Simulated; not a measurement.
Species: Bh. Configuration: [Rn] 5f13 6d6 7s2 (not the ground configuration). All-electron calculation, scalar-relativistic Kohn-Sham, LDA (Slater exchange, Perdew-Wang correlation), spin-unpolarised, spherical densities, point nucleus. Program: a radial shooting solver on a logarithmic mesh with Libxc functionals. Some entries of the table are withheld. Estimate them.

orbital  occ.  eigenvalue (hartree)  <r> (bohr)  <r^2> (bohr^2)
1s          2             -6272.242     0.01063       0.0001634
2s          2             -1249.053     0.04466        0.002394
2p          6             -963.1320     0.04413        0.002398
3s          2                   (1)      0.1162         0.01551
3p          6             -253.5828      0.1247         0.01809
3d         10             -203.4178      0.1146         0.01534
4s          2             -91.82776      0.2484         0.06964
4p          6                   (2)         (3)         0.08643
4d         10             -47.91260      0.2848         0.09317
4f         14                   (4)      0.2720         0.08550
5s          2             -22.75697      0.4946          0.2735
5p          6             -14.59913      0.5688          0.3631
5d         10              -7.79241      0.6470          0.4745
6s          2              -3.77315       1.039             (5)
6p          6              -1.71113       1.310           1.927
5f         13                   (6)      0.8169          0.7848
7s          2              -0.28645       2.806           8.935
6d          6              -0.20028       2.099           5.240

Answer. 
(1) 3s eigenvalue (hartree): -330.2765
(2) 4p eigenvalue (hartree): -67.01248
(3) 4p <r> (bohr): 0.2759
(4) 4f eigenvalue (hartree): -29.48871
(5) 6s <r^2> (bohr^2): 1.203
(6) 5f eigenvalue (hartree): -1.53648

Timing: the run behind this needed 0.23 s of wall time on one thread (processor not recorded).
